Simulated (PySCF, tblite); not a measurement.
Isomers of [C4H6O2P]- (charge -1), one GFN2-xTB conformer each. Single-point energies are computed at PBE0/pcSseg-1 (PySCF, gas phase, no added dispersion term), electronic only.

Problem. Rank them by PBE0/pcSseg-1 energy, lowest first (kcal/mol).
A. `[CH:1]#[C:2][CH2:3][P@:4]([CH3:5])(=[O:6])[O-:7]` (charge -1) with C2–C3–P4–C5 -56°
B. `[CH:1]#[C:2][P@@:3](=[O:4])([O-:5])[CH2:6][CH3:7]` (charge -1) with C2–P3–C6–C7 -64°

Solution. A (0.0), B (1.1).

Neighbours under 5.0 kcal/mol apart (C#CC[P@](C)(=O)[O-] and C#C[P@@](=O)([O-])CC) can change places with a better method, another conformer or zero-point energy. GFN2-xTB itself gives, in the same order: 0.0, 2.8. Both levels put the same isomer lowest.

Problem. What happens when harmonic zero-point energies from GFN2-xTB frequencies are added?

Solution. 
```tsv
SMILES	ZPE (kcal/mol)	electronic (kcal/mol)	with ZPE (kcal/mol)
C#CC[P@](C)(=O)[O-]	56.1	0.0	0.0
C#C[P@@](=O)([O-])CC	57.1	1.1	2.1
```

The zero-point energies span 1.0 kcal/mol. The order is unchanged.

Wall times with 13 atoms in the input, where recorded: PBE0/pcSseg-1 NMR shielding in PySCF (2 runs), 27 to 50 s each. They ran on one thread of Arm Neoverse N1 (where recorded). The times give a sense of scale. Some hosts were shared with other jobs.
